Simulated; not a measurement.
Reactions of C2H8ClNSi2 (`C=CN([SiH3])[SiH2]Cl`).

Computed with an electronic-structure code on PBE0-D4/def2-TZVP structures; ΔE is electronic, products minus reactants. CCSD(T)/CBS is the MP2 limit (def2-TZVPP, def2-QZVPP) plus CCSD(T) − MP2 in def2-TZVPP, frozen cores. This one scheme is used for every species. DFT in def2-TZVPP. B3LYP here is the variant with VWN-RPA as its local correlation; programs differ in this. Elements past krypton have def2 core potentials. For Br, In outer-core shells are correlated without core-valence functions, which leaves a few kJ/mol of doubt a bond. Scalar relativity is left out up to krypton. One conformer a species, not always the lowest.

```tsv
reaction	ωB97X-V (kJ/mol)	B3LYP-D4 (kJ/mol)	r2SCAN-D4 (kJ/mol)	CCSD/CBS(def2) (kJ/mol)	CCSD(T)/CBS(def2) (kJ/mol)
`C=CN([SiH3])[SiH2]Cl` + `[OH][In]([SH])[O][SiH3]` → `[SiH3][O][In]([SH])[O][SiH3]` + `C=CN[SiH2]Cl`	-65	-66	-65	-68	-63
`C=CN([SiH3])[SiH2]Cl` + `CBS` → `CBS[SiH3]` + `C=CN[SiH2]Cl`	-14	-14	-19	-14	-12
`C=CN([SiH3])[SiH2]Cl` + `NC[SiH2]S` → `NC[SiH2]S[SiH3]` + `C=CN[SiH2]Cl`	-26	-28	-35	-24	-24
`C=CN([SiH3])[SiH2]Cl` + `BN[SiH2][SiH3]` → `BN(C=C)[SiH2][SiH3]` + `[SiH3]N[SiH2]Cl`	-13	-14	-14	-16	-16
`C=CN([SiH3])[SiH2]Cl` + HBr → `Cl[SiH2]Br` + `C=CN[SiH3]`	-40	-38	-44	-40	-37
`C=CN([SiH3])[SiH2]Cl` + `C=C[SiH](N)Cl` → `C=C[SiH](Cl)N[SiH2]Cl` + `C=CN[SiH3]`	-14	-16	-15	-13	-11
`C=CN([SiH3])[SiH2]Cl` + H₂ → `[SiH3]Cl` + `C=CN[SiH3]`	31	33	34	32	39
`C=CN([SiH3])[SiH2]Cl` + `CCCO` → `C=COCCC` + `[SiH3]N[SiH2]Cl`	-21	-19	-22	-18	-16
`C=CN([SiH3])[SiH2]Cl` + `C[SiH2]N` → `C[SiH2]N[SiH2]Cl` + `C=CN[SiH3]`	-24	-26	-26	-23	-21
`C=CN([SiH3])[SiH2]Cl` + `COB(C)O` → `COB(C)O[SiH3]` + `C=CN[SiH2]Cl`	-52	-55	-54	-53	-50
```

Largest T1 diagnostic: 0.016, for `[OH][In]([SH])[O][SiH3]`.

Wall times of runs on species here (2 to 16 atoms): PBE0-D4/def2-TZVPP single point (24 runs), 0.05 to 17 s each on 2 to 4 threads, plus one NVIDIA H100 GPU for 7 of the runs; PBE0-D4/def2-TZVP vibrational analysis (17 runs), 0.15 s to 4.1 min each on 2 to 4 threads, plus one NVIDIA H100 GPU for 2 of the runs. They ran on various AMD EPYC, Arm Neoverse and Intel Xeon processors (where recorded). Some hosts and some GPUs were shared, and the program was a development build.
